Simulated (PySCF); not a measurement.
Al(F)(OH)2(OH2) (AlFH₄O₃), SMILES O.[OH][Al]([OH])[F] (of its parts, which are bonded in the computed structure), neutral, multiplicity 1. Atoms are numbered in the order given.

```xyz
9

Al     0.1962    -0.1242    -0.1283
F      1.2834     1.1198     0.1996
O      0.6703    -1.7265     0.2191
H      1.4523    -1.9487     0.7304
O     -0.9571     0.1294    -1.3896
H     -0.9953    -0.3574    -2.2157
O     -1.1866     0.5596     1.1090
H     -1.8659     0.7116     0.4199
H     -0.9049     1.4318     1.4301
```
Charge 0, spin multiplicity 1.

Geometry optimised at B3LYP-D3(BJ)/def2-SVP. The structure was generated by enumeration; whether it is a known compound was not checked. The values are those of a single conformer.

Two levels are set side by side: PBE/pcSseg-1 (PySCF) and B3LYP/pcSseg-1 (PySCF). GIAO shifts against CFCl3 (¹⁹F), H2O (¹⁷O), TMS (¹H) at the same level; non-relativistic, no solvent, atoms listed together averaged. Differences are taken from unrounded values.

| quantity | B3LYP | PBE | PBE minus B3LYP |
|---|---|---|---|
| δ(¹⁹F) of F2 (ppm) | -213.4 | -230.6 | -17.2 |
| δ(¹⁷O) of O7 (ppm) | 46.1 | 49.0 | 2.9 |

Rough cost on one machine, each run with all the roots and properties that it gave: B3LYP against PBE within a factor of 2.
